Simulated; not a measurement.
Stretching the N5–H6 bond in H6InN (SMILES N.[InH3]) (multiplicity 1 held, fragments rigid). Energies count from the point at 1.014 Å.
Geometry at that point (charge 0, multiplicity 1):
| atom | x (Å) | y (Å) | z (Å) |
|---|---|---|---|
| In | -0.3196 | -0.0495 | 0.2361 |
| H | 0.5399 | -0.8025 | 1.5501 |
| H | -0.7235 | 1.6402 | 0.3527 |
| H | -1.2110 | -1.0539 | -0.8723 |
| N | 1.6192 | 0.2510 | -1.1964 |
| H | 1.3560 | 0.6955 | -2.0691 |
| H | 2.0478 | -0.6421 | -1.4135 |
| H | 2.3147 | 0.8332 | -0.7427 |

Signs of static correlation in def2-TZVPP, with CASSCF(2,2), from runs.

| R (Å) | T1 of restricted CCSD | ⟨S²⟩ of UHF | largest double amplitude of restricted CCSD | weight of the CASSCF reference in MRCISD | CASSCF natural occupations |
|---|---|---|---|---|---|
| 0.811 | 0.008 | 0.000 | 0.026 | 0.903 | 1.99 0.01 |
| 0.913 | 0.008 | 0.000 | 0.027 | 0.902 | 1.99 0.01 |
| 1.014 | 0.008 | 0.000 | 0.026 | 0.902 | 1.98 0.02 |
| 1.116 | 0.008 | 0.000 | 0.026 | 0.901 | 1.97 0.03 |
| 1.217 | 0.009 | 0.000 | 0.026 | 0.901 | 1.96 0.04 |
| 1.369 | 0.009 | 0.000 | 0.026 | 0.900 | 1.94 0.06 |
| 1.521 | 0.011 | 0.104 | 0.046 | 0.900 | 1.90 0.10 |
| 1.775 | 0.014 | [?] | 0.098 | 0.900 | 1.80 0.20 |
| 2.028 | 0.018 | 0.857 | 0.215 | 0.900 | 1.66 0.34 |
| 2.333 | 0.025 | 0.954 | 0.333 | 0.901 | 1.47 0.53 |
| 2.738 | [?] | 0.995 | 0.347 | 0.902 | 1.26 0.74 |
| 3.245 | 0.040 | 1.007 | 0.649 | 0.902 | 1.12 0.88 |

Problem. Fill in the missing entries.

Solution. 
- 1.775, ⟨S²⟩ of UHF: 0.645
- 2.738, T1 of restricted CCSD: 0.033

Doubts at one or more of the structures used: a restricted determinant that unrestricted orbitals would lower (R-CCSD(T)/def2-TZVPP); other coupled-cluster roots lie near (R-CCSD(T)/def2-TZVPP); a spin-contaminated determinant (U-CCSD(T)/def2-TZVPP); T1 above 0.05 (U-CCSD(T)/def2-TZVPP); the program's own flag: other amplitudes (U-CCSD(T)/def2-TZVPP).
